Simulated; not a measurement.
All-electron atom: Ds in [Rn] 5f14 6d9 7s1 (a chosen configuration; the ground configuration is not known).

All-electron calculation, Dirac Kohn-Sham, BLYP, spin-unpolarised, spherical densities, point nucleus; open shells are shared between the two j in proportion to 2j + 1. Program: a radial shooting solver on a logarithmic mesh with Libxc functionals.

Energy parts (eV):
| part | energy |
|---|---|
| total | -1229858.48 |
| kinetic | 1757569.09 |
| electron-nucleus | -3409686.38 |
| Hartree | 440816.91 |
| exchange-correlation | -18558.10 |

Orbitals (lengths in bohr, moments of r in powers of bohr):
| orbital | occ. | eigenvalue (eV) | <r^2> |
|---|---|---|---|
| 1s1/2 | 2 | -183501.9 | 0.0001481 |
| 2s1/2 | 2 | -36954.50 | 0.002115 |
| 2p1/2 | 2 | -35767.04 | 0.001384 |
| 2p3/2 | 4 | -25931.65 | 0.002537 |
| 3s1/2 | 2 | -9835.154 | 0.01398 |
| 3p1/2 | 2 | -9310.112 | 0.01231 |
| 3p3/2 | 4 | -6940.795 | 0.01831 |
| 3d3/2 | 4 | -6199.199 | 0.01343 |
| 3d5/2 | 6 | -5787.509 | 0.01495 |
| 4s1/2 | 2 | -2771.935 | 0.06307 |
| 4p1/2 | 2 | -2526.755 | 0.06164 |
| 4p3/2 | 4 | -1856.933 | 0.08603 |
| 4d3/2 | 4 | -1498.502 | 0.08195 |
| 4d5/2 | 6 | -1388.921 | 0.08892 |
| 4f5/2 | 6 | -917.8829 | 0.07674 |
| 4f7/2 | 8 | -885.9034 | 0.07981 |
| 5s1/2 | 2 | -699.7816 | 0.2462 |
| 5p1/2 | 2 | -593.6372 | 0.2577 |
| 5p3/2 | 4 | -404.9071 | 0.3573 |
| 5d3/2 | 4 | -256.8886 | 0.4078 |
| 5d5/2 | 6 | -230.0747 | 0.4440 |
| 5f5/2 | 6 | -57.5821 | 0.6495 |
| 5f7/2 | 8 | -52.2302 | 0.6832 |
| 6s1/2 | 2 | -118.2769 | 1.058 |
| 6p1/2 | 2 | -81.9093 | 1.237 |
| 6p3/2 | 4 | -45.1513 | 1.896 |
| 6d3/2 | 3.6 | -7.1557 | 4.018 |
| 6d5/2 | 5.4 | -4.7561 | 5.008 |
| 7s1/2 | 1 | -8.0883 | 8.014 |
| 7p1/2 | 0 | -2.3173 | 16.16 |

The highest occupied level is 6d5/2 at -4.756 eV. The density falls to 0.001 e/bohr^3 at r = 4.48 bohr. Summed over all electrons, <r^2> = 80.63 bohr^2, which gives a Langevin (diamagnetic) susceptibility term of -63.9 x 10^-6 cm^3/mol.

Run time: the calculation behind this needed 0.25 s of wall time on one thread (processor not recorded).
